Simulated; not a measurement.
Saddle point of C2H7AlOS, closed shell (C₂H₇AlOS ([CH3][CH2][Al]([OH])[SH]) → AlHSO ([OH][Al][S]) + C₂H₆ (CC); bonds formed: C2–H5; bonds broken: Al1–C2, S4–H5), PBE0-D4/def2-TZVP structure:

```xyz
12
angstrom
Al -0.0763 1.5954 0.3433
C 0.2443 -0.4617 0.1530
C -0.2221 -1.6562 -0.6875
S -1.5391 1.7883 -1.1068
H -0.6931 0.3212 -0.5992
O 0.9455 2.1881 1.5416
H 1.3284 -0.3315 0.0234
H 0.0603 -0.6696 1.2158
H -0.0467 -1.4772 -1.7503
H -1.2929 -1.8292 -0.5581
H 0.3081 -2.5666 -0.4026
H 0.9839 3.0992 1.8273
```

Energies are electronic, without zero-point energy. Barriers and step energies count from the start structure reached by relaxing down the imaginary mode; all methods use the PBE0-D4 structures, on which another method's saddle can fall below an end. Basis: def2-TZVPP, with def2-QZVPP for the basis limit; cores frozen in the correlated methods. B3LYP uses VWN-RPA correlation. Extrapolation: Hartree–Fock as exp(−7.88 √X), correlation as X^−2.97.

```json
{"method": "SPW92", "barrier (kcal/mol)": "35.33", "step energy (kcal/mol)": "20.81"}
{"method": "PBE-D4", "barrier (kcal/mol)": "39.47", "step energy (kcal/mol)": "19.58"}
{"method": "BLYP-D4", "barrier (kcal/mol)": "43.30", "step energy (kcal/mol)": "18.78"}
{"method": "r2SCAN-D4", "barrier (kcal/mol)": "41.34", "step energy (kcal/mol)": "20.50"}
{"method": "B97M-V", "barrier (kcal/mol)": "44.58", "step energy (kcal/mol)": "20.22"}
{"method": "PBE0-D4", "barrier (kcal/mol)": "?", "step energy (kcal/mol)": "21.48"}
{"method": "B3LYP-D4", "barrier (kcal/mol)": "46.42", "step energy (kcal/mol)": "20.57"}
{"method": "r2SCAN0-D4", "barrier (kcal/mol)": "44.55", "step energy (kcal/mol)": "21.71"}
{"method": "BHLYP-D4", "barrier (kcal/mol)": "51.59", "step energy (kcal/mol)": "22.43"}
{"method": "CAM-B3LYP-D4", "barrier (kcal/mol)": "?", "step energy (kcal/mol)": "22.79"}
{"method": "wB97X-V", "barrier (kcal/mol)": "49.34", "step energy (kcal/mol)": "23.71"}
{"method": "wB97M-V", "barrier (kcal/mol)": "48.06", "step energy (kcal/mol)": "21.94"}
{"method": "B2PLYP", "barrier (kcal/mol)": "46.77", "step energy (kcal/mol)": "21.09"}
{"method": "PBE-QIDH", "barrier (kcal/mol)": "46.14", "step energy (kcal/mol)": "22.44"}
{"method": "RPA on PBE", "barrier (kcal/mol)": "?", "step energy (kcal/mol)": "21.95"}
{"method": "HF", "barrier (kcal/mol)": "61.17", "step energy (kcal/mol)": "23.51"}
{"method": "MP2", "barrier (kcal/mol)": "45.43", "step energy (kcal/mol)": "21.36"}
{"method": "CCSD", "barrier (kcal/mol)": "51.06", "step energy (kcal/mol)": "22.87"}
{"method": "CCSD(T)", "barrier (kcal/mol)": "48.10", "step energy (kcal/mol)": "21.89"}
```

Fill in the withheld barriers. (To be estimated.)

By the calculation: PBE0-D4 43.61; RPA on PBE 48.19; CAM-B3LYP-D4 48.98 kcal/mol. Each is the energy of the saddle less that of the start structure, by the same method.

For comparison, the barrier by CCSD(T) at an estimated basis limit (MP2 extrapolated from triple and quadruple zeta, plus CCSD(T) − MP2 in triple zeta) is 47.11 kcal/mol.

T1 diagnostic: at most 0.014.

Labels in which every atom is bracketed show which atoms are joined, not bond orders.

For scale, one of the runs: CCSD(T)/def2-TZVPP, 275 basis functions, launched by `dft run in.yaml --threads 8 --pin off --events-out ev --progress --plain --max-ram 19148MiB`. The run took 79 s on 8 CPU threads of an Intel Xeon Platinum 8259CL (shared host), with 7.3 GiB of host memory at its peak.
